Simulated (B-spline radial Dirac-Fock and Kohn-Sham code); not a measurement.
## Cf⁷⁺: non-radiative channels of the 2p3/2 vacancy

System: the Cf⁷⁺ ion, [Rn] 5f5.

The run's input, task.json:

```json
{"items": [{
  "Z": 98,
  "q": 7,
  "cfg": [[1, 0, 2], [2, 0, 2], [2, 1, 6], [3, 0, 2], [3, 1, 6], [3, 2, 10], [4, 0, 2], [4, 1, 6], [4, 2, 10], [4, 3, 14], [5, 0, 2], [5, 1, 6], [5, 2, 10], [5, 3, 5], [6, 0, 2], [6, 1, 6]],
  "A": 251,
  "rrms": 5.8435,
  "do": ["binding", "quiet", "decay"],
  "holes": ["K", "L1", "L2", "L3", "M1", "M2", "M3", "M4", "M5", "N1", "N2", "N3", "N4", "N5", "N6", "N7"]
}]}
```

Run with: `python xray_run.py task.json out`

Calculated with a radial finite-basis atomic code, using independent-particle radiative and Coulomb Auger rates from relativistic LDA hole-state orbitals, with Dirac-Fock energies. Kinetic energies are configuration averages from the vacuum level; the two-hole energies are estimated from single-hole states.

```csv
transition,kinetic energy (eV),width (meV),share (%)
L3-M1M3,7796.6,155,3.1
L3-M2M3,8196.6,267,5.4
L3-M1M5,8656.6,55.6,1.1
L3-M2M5,9063.2,87.2,1.8
L3-M3M3,9430.2,286,5.8
L3-M3M4,10063.0,327,6.6
L3-M3M5,10307.4,401,8.1
L3-M4M4,10691.1,44.4,0.9
L3-M4M5,10928.3,863,17.5
L3-M5M5,11169.6,531,10.7
L3-M2N3,12074.3,46.8,0.9
L3-M3N1,12774.4,42.3,0.9
L3-M3N2,12963.9,65.5,1.3
L3-M3N3,13304.8,123,2.5
L3-M3N4,13603.0,77.5,1.6
L3-M3N5,13664.7,93.5,1.9
L3-M4N3,13942.6,52.1,1.1
L3-M5N3,14180.1,72.3,1.5
L3-M4N5,14303.2,143,2.9
L3-M5N4,14478.8,174,3.5
L3-M5N5,14541.6,203,4.1
L3-M5N6,14936.7,53.7,1.1
L3-M5N7,14955.3,45.6,0.9
L3-M5O5,15383.9,43.3,0.9
```

The listed channels hold 86 % of the non-radiative rate. Summed by principal shells, of 4.94 eV in all: LMM 61.8 %, LMN 27.6 %, LMO 5.7 %, LNN 2.8 %, LNO 1.2 %, LMP 0.5 %.
